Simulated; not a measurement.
Results of a calculation; reference values are marked as such.
Rf3+, configuration [Hg] 5f14 6p5 7s1 7p1 (not the ground configuration). Code: a radial shooting solver on a logarithmic mesh with Libxc functionals. Model: scalar-relativistic Kohn-Sham, SOGGA, spin-polarised, spherical densities, finite nucleus; open shells are filled with parallel spins first (spin-orbit coupling, left out, can overturn this in heavy ions); Fermi nuclear charge, rms radius 5.95 fm (estimated from 0.836 A^(1/3) + 0.57 fm).

Normalised radial functions P(r) = r R(r), r in bohr:

r,6s down,5f up,7s up
0.001067,0.1105,0.0000,0.0453
0.00171,0.1370,0.0000,0.0562
0.002742,0.1586,0.0000,0.0651
0.004395,0.1617,0.0000,0.0663
0.007103,0.1224,0.0001,0.0502
0.01139,0.0178,0.0005,0.0073
0.01826,-0.1405,0.0027,-0.0577
0.02927,-0.2373,0.0127,-0.0973
0.0473,-0.0635,0.0541,-0.0258
0.07583,0.2916,0.1817,0.1197
0.1216,0.1243,0.4382,0.0499
0.1949,-0.4468,0.6144,-0.1829
0.315,0.1901,0.1641,0.0851
0.505,0.5055,-0.7867,0.1852
0.8096,-0.8478,-1.1187,-0.3602
1.298,-0.9721,-0.6742,-0.0459
2.098,-0.2325,-0.2036,0.6992
3.363,-0.0117,-0.0268,0.5229
5.391,-0.0001,-0.0008,0.0820
8.643,0.0000,0.0000,0.0017

6s down: eigenvalue -111.75 eV, 5 radial nodes at r = 0.0121, 0.0515, 0.133, 0.290, 0.613 bohr, <r> = 1.13 bohr, 90 % of the charge inside 1.60 bohr. 5f up: eigenvalue -52.838 eV, 1 radial node at r = 0.344 bohr, <r> = 0.926 bohr, 90 % of the charge inside 1.44 bohr. 7s up: eigenvalue -31.611 eV, 6 radial nodes at r = 0.0121, 0.0514, 0.133, 0.288, 0.595, 1.33 bohr, <r> = 2.61 bohr, 90 % of the charge inside 3.67 bohr.

The calculation behind this took 0.29 s on one thread (processor not recorded).
